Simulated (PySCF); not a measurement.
Match the calculated data to a structure.

All candidates are C8H14OP (charge +1).

* Rotational structure: rotational constants A, B, C: 2.214, 0.791, 0.732 GHz [GFN2-xTB]
* 13C NMR: chemical shifts (computed TMS as zero) by class: 89.5 (1 C), 71.4 (1 C), 66.1 (2 C), 27.9 (2 C), 18.5 (1 C), 14.1 (1 C) ppm [GIAO PBE0/pcSseg-1]
* NMR, other nuclei: isotropic shieldings of nuclei other than C and H, by class: 274 (1 O), 317 (1 P) ppm [GIAO PBE0/pcSseg-1]
* 1H NMR: chemical shifts (computed TMS as zero) by class: 4.83 (2 H), 3.91 (2 H), 3.19 (2 H), 3.09 (2 H), 2.56 (3 H), 2.51 (2 H), 2.34 (1 H) ppm [GIAO PBE0/pcSseg-1]

The electronic properties come from PySCF, for the isolated species, density fitting. Levels stand in brackets. Geometry: GFN2-xTB, one conformer, isolated ion. NMR values are class means; diastereotopic atoms form classes of their own.

Question: Which candidate is it?
A. `C/C=C\[PH+]1CCC(=O)CC1`
B. `CCCC[PH2+]c1ccco1`
C. `C#CC[P+]1(C)CCOCC1`
D. `C/C=C\[P@@H+]1CC=C(OC)C1`

Answer: C. It is `C#CC[P+]1(C)CCOCC1`. Numbering: `[CH:1]#[C:2][CH2:3][P+:4]1([CH3:5])[CH2:6][CH2:7][O:8][CH2:9][CH2:10]1`. 8 carbons fall into 6 classes; from least to most shielded: terminal alkyne carbon [C1] (89.5 ppm), alkyne carbon [C2] (71.4 ppm), ring sp3 carbon bound to oxygen [C7/C9] (66.1 ppm, 2 C), ring sp3 carbon bound to phosphorus [C6/C10] (27.9 ppm, 2 C), chain sp3 carbon bound to phosphorus [C3] (18.5 ppm), chain sp3 carbon bound to phosphorus [C5] (14.1 ppm). Hydrogen classes from least to most shielded: 2 H on 2 like atoms (sp3 carbon bound to oxygen), C7/C9 (4.83 ppm), 2 H on 2 like atoms (sp3 carbon bound to oxygen), C7/C9 (3.91 ppm), 2 H on 2 like atoms (sp3 carbon bound to phosphorus), C6/C10 (3.19 ppm, a mean of values up to 0.6 ppm apart in this geometry), 2 H on an sp3 carbon bound to phosphorus, C3 (3.09 ppm), 3 H on an sp3 carbon bound to phosphorus, C5 (2.56 ppm, a mean of values up to 0.9 ppm apart in this geometry), 2 H on 2 like atoms (sp3 carbon bound to phosphorus), C6/C10 (2.51 ppm), 1 H on a terminal alkyne carbon, C1 (2.34 ppm). The other shieldings belong to: 274 ppm, cyclic ether oxygen [O8]; 317 ppm, phosphonium phosphorus [P4]. The optimised geometry has point group C1 and is an asymmetric top.

The others, at the same levels:
- `C/C=C\[PH+]1CCC(=O)CC1` fails: its computed 13C shifts are 201.7 (1 C), 178.8 (1 C), 105.4 (1 C), 39.4 (2 C), 25.9 (1 C), 25.2 (2 C) ppm, 1H shifts are 8.04 (1 H), 6.34 (1 H), 5.58 (1 H), 3.14 (2 H), 3.05 (2 H), 2.79 (2 H), 2.78 (2 H), 2.51 (3 H) ppm and rotational constant A is 2.698 GHz (against 2.214 GHz).
- `CCCC[PH2+]c1ccco1` fails: it has 8 carbon classes against 6; its computed 13C shifts are 165.2 (1 C), 140.8 (1 C), 123.6 (1 C), 121.8 (1 C), 30.6 (1 C), 29.6 (1 C), 23.9 (1 C), 16.1 (1 C) ppm, 1H shifts are 8.52 (1 H), 8.01 (1 H), 7.46 (1 H), 6.54 (2 H), 3.22 (2 H), 2.06 (2 H), 1.45 (3 H), 1.27 (2 H) ppm and rotational constant A is 4.346 GHz (against 2.214 GHz).
- `C/C=C\[P@@H+]1CC=C(OC)C1` fails: it has 8 carbon classes against 6; its computed 13C shifts are 177.5 (1 C), 163.0 (1 C), 109.4 (1 C), 92.9 (1 C), 60.4 (1 C), 32.9 (1 C), 30.2 (1 C), 26.6 (1 C) ppm, 1H shifts are 7.93 (1 H), 6.59 (1 H), 5.69 (1 H), 4.75 (1 H), 4.15 (3 H), 3.78 (1 H), 3.77 (1 H), 3.40 (1 H), 3.21 (1 H), 2.45 (3 H) ppm and rotational constant A is 2.961 GHz (against 2.214 GHz).

Each candidate is one conformer, not necessarily the lowest. Dipoles, sizes and rotational constants follow the conformer. The torsions of the flexible species, by atom-mapped SMILES:
- `[CH3:1][CH2:2][CH2:3][CH2:4][PH2+:5][c:6]1[cH:7][cH:8][cH:9][o:10]1`: C1–C2–C3–C4 -175°, C2–C3–C4–P5 -55°, C3–C4–P5–C6 -164°, C4–P5–C6–C7 -142°

The conformers of `C#CC[P+]1(C)CCOCC1`, `C/C=C\[PH+]1CCC(=O)CC1` and `C/C=C\[P@@H+]1CC=C(OC)C1` aren't listed.

Run times: 4 timed runs behind this (PBE0/pcSseg-1 NMR shielding; inputs of 24 atoms) took 50 s to 2.3 min of wall time each, on one thread of Arm Neoverse V1 (where recorded). Some hosts were shared with other jobs.
